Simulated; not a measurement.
Reaction (formal exchange of groups at the Si–N bond): `CC(S)N[SiH3]` + `O=C[SeH]` → `O=C([SiH3])[SeH]` + `CC(N)S`

Computed with an electronic-structure code on PBE0-D4/def2-TZVP structures; ΔE is electronic, products minus reactants. CCSD(T)/CBS is the MP2 limit (def2-TZVPP, def2-QZVPP) plus CCSD(T) − MP2 in def2-TZVPP, frozen cores. DFT in def2-TZVPP. For Se outer-core shells are correlated without core-valence functions, which leaves a few kJ/mol of doubt a bond. Scalar relativity is left out up to krypton. Each species was taken in one conformer, which may not be the lowest.

| level | ΔE (kJ/mol) |
| --- | --- |
| PBE0-D4 | 60.6 |
| PBE | 53.0 |

What does CCSD(T)/CBS give? (Best estimate.)

The calculation gave: +61.0 kJ/mol. The listed levels differ from it by -0.4, -8.0 kJ/mol.

Largest T1 diagnostic among the species: 0.015.

From PBE to PBE0 (25 % exact exchange), in def2-TZVPP and without D4, ΔE moves by +6.0 kJ/mol. In def2-TZVPP, CCSD(T) changes the Hartree–Fock value by −10.9 kJ/mol (the triples alone add −2.6 kJ/mol) and MP2 changes it by −7.0 kJ/mol.

CCSD(T)/CBS has its own doubt, a few kJ/mol and more with outer-core shells, so smaller differences from it don't rank the levels.

Wall-clock times of runs on species here (5 to 14 atoms): PBE0-D4/def2-TZVPP single point (4 runs), 2.5 to 4 s each; CCSD(T)/def2-TZVPP single point (4 runs), 36 s to 9 min each. They ran on 2 to 4 threads of various AMD EPYC and Arm Neoverse processors. The hosts were shared, and the program was a development build.
